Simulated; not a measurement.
A made-up structure of CH₂F₂Si, closed shell:

F1  (1.235, -1.747, -1.012)
C2  (-0.636, 0.214, 0.422)
Si3  (0.745, -0.196, -0.486)
F4  (-1.568, -0.654, 0.869)
H5  (1.629, 0.844, -0.879)
H6  (-0.849, 1.215, 0.698)
(Å)

It is relaxed with PBE-D4/def2-SVP and then PBE0-D4/def2-TZVP. Atoms count as bonded within 1.22 times the sum of their covalent radii (H–H: 0.88 Å). The end point is not checked to be a true minimum.

Problem. Does its bonding change? (Judge from chemistry; the calculation decides.)

Solution. The calculation gives: No: no bond forms or breaks.

Where it ends: The first stage lowers the energy by 0.21 eV in 5 steps. It ends as CH₂F₂Si ([F][CH][SiH][F]):
| atom | x (Å) | y (Å) | z (Å) |
| --- | --- | --- | --- |
| F1 | 1.1790 | -1.6500 | -0.9640 |
| C2 | -0.6451 | 0.1675 | 0.4213 |
| Si3 | 0.7466 | -0.2011 | -0.4878 |
| F4 | -1.5823 | -0.6798 | 0.8741 |
| H5 | 1.6910 | 0.8345 | -0.9186 |
| H6 | -0.8326 | 1.2059 | 0.6861 |

Labels in which every atom is bracketed show which atoms are joined, not bond orders.

For scale, one of the runs: PBE0-D4/def2-TZVP relaxation, 142 basis functions, launched by `dft run in.yaml --threads 2 --pin off --events-out ev --progress --plain --max-ram 4352MiB`. The run took about 22 s on 2 CPU threads of an Arm Neoverse V1 (shared host).
